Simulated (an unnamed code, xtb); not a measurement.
One start, two levels: HfFCl3, start shape: square pyramidal with the centre at the apex.

```xyz
5

Hf     0.3733     0.6039     0.6288
Cl    -0.1463     1.7393    -2.0018
Cl    -2.5129     0.2525     0.4715
Cl     0.1322    -2.1436     1.5623
F      2.1536    -0.4520    -0.6608
```
Charge 0, spin multiplicity 1.

With GFN2-xTB as run in xtb the first stationary point (minimum) lies 77.7 kcal/mol below the start; the intended bonds are there, in a shape that is four-coordinate with largest angles of 118° and 118°; point group C3v.

Task: What does PBE0/def2-TZVP with def2 ECPs, restricted in the unnamed code give from the same start?

Result: The same connectivity: the first stationary point (minimum) lies 211.0 kcal/mol below the start; the intended bonds are there, in a shape that is tetrahedral; point group C3v.
Bonds (Å): Hf1–Cl2 2.326, Hf1–Cl3 2.326, Hf1–Cl4 2.326, Hf1–F5 1.881; angles (°): Cl2–Hf1–Cl3 110.2, Cl2–Hf1–Cl4 110.2, Cl2–Hf1–F5 108.8, Cl3–Hf1–Cl4 110.2, Cl3–Hf1–F5 108.7, Cl4–Hf1–F5 108.8. Spin–orbit coupling is left out, which matters for heavy atoms. Bonds are judged by distance (1.2 times the sum of covalent radii, 1.32 for bridging hydrogen, 1.5 where pieces are held stiffly; atoms across a flat four-ring of two O, N, S or halogen bridges, and doubly bridged s-block atoms, are not joined).
